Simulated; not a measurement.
Harmonic frequencies (cm⁻¹) at PBE0-D4/def2-TZVP from the program: 67, 134, 160, 254, 288, 474, 608, 640, 695, 770, 784, 885, 893, 922, 1086, 1101, 1254, 1344, 1480, 1663, 2106, 2130, 3002, 3100, 3525, 3606, 3908.

Each molecule was computed in one conformer, which needn't be the lowest.

**Question.** Which molecule is it?
A. `N[CH2][GeH2][OH]`
B. `[CH3][GeH]([NH2])[OH]`
C. `OC[CH2][InH2]`
D. `B[SiH]([SiH3])Cl`

**Answer.** A.

Wall-clock times of runs on species here: PBE0-D4/def2-TZVP vibrational analysis (4 runs), 95 s to 3.1 min each. They ran on 2 to 4 threads of various Arm Neoverse and Intel Xeon processors. Shared hosts; development build.
